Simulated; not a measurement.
Isolated molecules relaxed with PBE0-D4/def2-TZVP; ΔE leaves out vibrations. CCSD(T)/CBS is the MP2 limit (def2-TZVPP, def2-QZVPP) plus CCSD(T) − MP2 in def2-TZVPP, frozen cores. This one scheme is used for every species. Functionals use def2-TZVPP. One conformer a species, not always the lowest.

Consider the ligand exchange at the Si–N bond: `F[SiH2]N([SiH3])[SiH3]` + `BC(=C)O` → `BC(=C)O[SiH2]F` + `[SiH3]N[SiH3]`.

```json
{"level": "B2PLYP", "ΔE (kJ/mol)": "-23.1"}
{"level": "HF/def2-TZVPP", "ΔE (kJ/mol)": "-33.9"}
```

Q: What does CCSD(T)/CBS give? (Estimate.)

A: Computed: -17.5 kJ/mol. The listed levels differ from it by -5.6, -16.4 kJ/mol.

Largest T1 diagnostic among the species: 0.013.

In def2-TZVPP, CCSD(T) changes the Hartree–Fock value by +16.1 kJ/mol (the triples alone add +2.8 kJ/mol) and MP2 changes it by +16.4 kJ/mol. The D4 term adds +5.8 kJ/mol with B3LYP and +3.1 kJ/mol with PBE0; it sums over pairs of atoms, weighted by their polarisabilities, and B3LYP, whose exchange is more repulsive, gets the larger term.

B3LYP here is the variant with VWN-RPA as its local correlation; programs differ in this.

CCSD(T)/CBS has its own doubt, a few kJ/mol and more with outer-core shells, so smaller differences from it don't rank the levels.

Wall-clock times of runs on species here (9 to 13 atoms): PBE0-D4/def2-TZVPP single point (4 runs), 2.9 to 15 s each; PBE0-D4/def2-TZVP vibrational analysis (3 runs), 2.8 to 6.5 min each. They ran on 2 to 4 threads of Arm Neoverse V2 or Intel Xeon at 2.5 GHz (where recorded). Some hosts were shared with other jobs. The program was a development build.
